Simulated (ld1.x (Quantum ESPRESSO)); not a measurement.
gold: ultrasoft pseudisation with PBEsol, scalar-relativistic reference atom.

ld1.x (Quantum ESPRESSO) 7.5 input, shortened:

```
&input
   title='Au', zed=79., rel=1, dft='PBESOL', iswitch=3,
   config='[Xe] 4f14 5d10 6s1 6p0'
 /
 &inputp
   pseudotype=3, tm=.true., lloc=-1, rcloc=0.85,
   nlcc=.true., rcore=0.45
 /
8
6S  1  0   1.00   0.00  1.60  2.15  0.0
6S  1  0   0.00   2.25  1.60  2.15  0.0
6P  2  1   0.00   0.00  2.35  3.10  0.0
6P  2  1   0.00   0.60  2.35  3.10  0.0
5D  3  2  10.00   0.00  1.85  2.50  0.0
5D  3  2   0.00   1.00  1.85  2.50  0.0
4F  4  3  14.00   0.00  0.70  0.75  0.0
4F  4  3   0.00  -4.25  0.70  0.75  0.0
 &test
   configts(1)='4f14 5d10 6s1 6p0'
 /
```

All-electron outer shells of the reference configuration (PBEsol, scalar-relativistic, ld1.x):

```csv
shell,level (eV),outermost node (bohr),outermost maximum (bohr)
5s,-108.44,0.48,0.84
4f,-81.19,–,0.37
5p,-59.80,0.52,0.96
5d,-6.90,0.56,1.21
6s,-5.80,1.11,2.32
6p,-0.70,1.32,3.55
```

(1) What does a ghost test show?

(2) Is the overlap operator S = 1 + Σ q|β⟩⟨β| positive definite (Bessel basis up to 400 Ry)?

Answers

(1) Ghost states, extra bound levels that the all-electron valence spectrum of the same l lacks: s at -751.8 eV, s at -72.5 eV (p, d not tested). A true bound ghost makes a file unfit for plane-wave use. The logarithmic derivative shows an extra or strongly shifted pseudo pole above the reference energy (d near 1.00 Ry).

(2) No: its lowest eigenvalue is -5.682, in the d channel, so the generalised eigenproblem breaks down once the basis is large enough.

Its largest configuration-test error is -4307 meV (4f13 5d10 6s1 6p0), which is poor. 2 of 7 tests not solved or not reliable. Not counted: 4f14 5d8 6s0 6p0 (solver errors, printed error -7078 eV); 4f14 5d9 6s1 6p1 (solver errors, printed error -2.9 eV).

Its overlap operator is not positive definite in a basis up to 400 Ry (lowest eigenvalue p -0.11, d -5.68), so the file is unfit for use: the generalised eigenproblem breaks down once the basis is large enough, and its test numbers describe a broken file.

Run time: the run behind this took 3 s of wall time on one thread (processor not recorded).
